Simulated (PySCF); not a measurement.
# Correlation energy of Pu²⁺ (plutonium, charge +2)

Starting occupation: [Rn] 5f6, 5f5/2 with m_j = -5/2, -3/2, -1/2, +1/2, +3/2, +5/2. Calculation: PySCF 2.14, in dyall-v2z (26s23p17d12f2g, 282 functions); X2C-1e with screened-nucleus spin-orbit coupling, Gaussian nucleus. Frozen: [Kr] 4d10 4f14; 32 electrons correlated; the 180 highest virtual spinors left out.

MP2 pair energies summed by pair of shells (mhartree):

| pair | energy | share (%) |
| --- | --- | --- |
| 5d-5f | -196.30 | 16.1 |
| 5d-5d | -191.50 | 15.7 |
| 5f-6p | -179.60 | 14.7 |
| 5d-6p | -134.94 | 11.1 |
| 6p-6p | -101.69 | 8.3 |
| 5d-5p | -88.62 | 7.3 |
| 5f-5f | -87.26 | 7.2 |
| 5d-6s | -44.20 | 3.6 |
| 5f-6s | -31.61 | 2.6 |
| 6p-6s | -30.60 | 2.5 |
| 5f-5p | -28.33 | 2.3 |
| 5p-5p | -25.83 | 2.1 |
| 5d-5s | -19.62 | 1.6 |
| 5p-6p | -18.39 | 1.5 |
| 5p-5s | -13.00 | 1.1 |
| 5p-6s | -10.98 | 0.9 |
| 5f-5s | -5.57 | 0.5 |
| 6s-6s | -5.05 | 0.4 |
| 5s-6p | -2.68 | 0.2 |
| 5s-5s | -2.49 | 0.2 |
| 5s-6s | -1.48 | 0.1 |

Total MP2 correlation energy: -1219.7 mhartree.

The GHF reference relaxed away from the jj start to a determinant that is no pure jj level (⟨S²⟩ = 11.31, ⟨J²⟩ = 4.35); the energies belong to that determinant.

This basis was not built for core-valence correlation, so the inner-shell part is incomplete.

The PySCF run behind this needed 5 s (wall time) on 8 threads of AMD EPYC 9R45. The host was shared with other jobs, which can slow a run. Work shared with other runs, such as the integrals, isn't counted.
